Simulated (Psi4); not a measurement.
The aim was a calculation of C2H3N3, charge -1, doublet (typed; the unrestricted solution is spin-contaminated), geometry from GFN2-xTB (a state made from the parent by changing its charge; the spin is typed, not shown lowest) (a gas-phase anion, which may not be bound at this level) with CCSD/STO-3G (Psi4 1.11).

Input for Psi4:
```
memory 2 GB

molecule {
-1 2
C 
N  1 1.327090
C  2 1.358895 1 103.665306
N  3 1.441432 2 110.166446 1 -2.864522
N  1 1.334136 2 117.811898 3 3.439930
H  8 1.083936 2 121.921877 3 -176.993954
H  3 1.083710 2 122.735490 1 -153.853515
H  4 1.033545 5 110.401726 1 125.882949
}

set basis sto-3g
set reference uhf

energy('ccsd')
print_variables()
```

What the program printed (banner, timings and long lists left out):

```
Traceback (most recent call last):
  File "psi4", line 375, in <module>
  File "<string>", line 15, in <module>
  File "site-packages/psi4/driver/molutil.py", line 288, in geometry

RuntimeError:
Fatal Error: Error finding defined anchor atom 8
The most recent 5 function calls were:

psi::PsiException::PsiException(std::__cxx11::basic_string<char, std::char_traits<char>, std::allocator<char> >, char const*, int)

Printing out the relevant lines from the Psithon --> Python processed input file:
    from psi4.driver.wrapper_database import database, db, DB_RGT, DB_RXN
    from psi4.driver.wrapper_autofrag import auto_fragments
    psi4_io = core.IOManager.shared_object()
    core.set_memory_bytes(2000000000)

--> geometry("""
    -1 2
    C
    N  1 1.327090
    C  2 1.358895 1 103.665306
    N  3 1.441432 2 110.166446 1 -2.864522

!----------------------------------------------------------------------------------!
!                                                                                  !
! Fatal Error: Error finding defined anchor atom 8                                 !
! The most recent 5 function calls were:                                           !
! psi::PsiException::PsiException(std::__cxx11::basic_string<char,                 !
!     std::char_traits<char>, std::allocator<char> >, char const*, int)            !
!                                                                                  !
!----------------------------------------------------------------------------------!
```

Why isn't this the intended calculation, and what should change?

Row 6 of the Z-matrix refers to an atom that comes later. The program stops before any SCF cycle: `Fatal Error: Error finding defined anchor atom 8`. Mend: refer to earlier atoms only.
```diff
 N  1 1.334136 2 117.811898 3 3.439930
-H  8 1.083936 2 121.921877 3 -176.993954
+H  1 1.083936 2 121.921877 3 -176.993954
 H  3 1.083710 2 122.735490 1 -153.853515
```
The mended run converges to -237.84579 Eh.
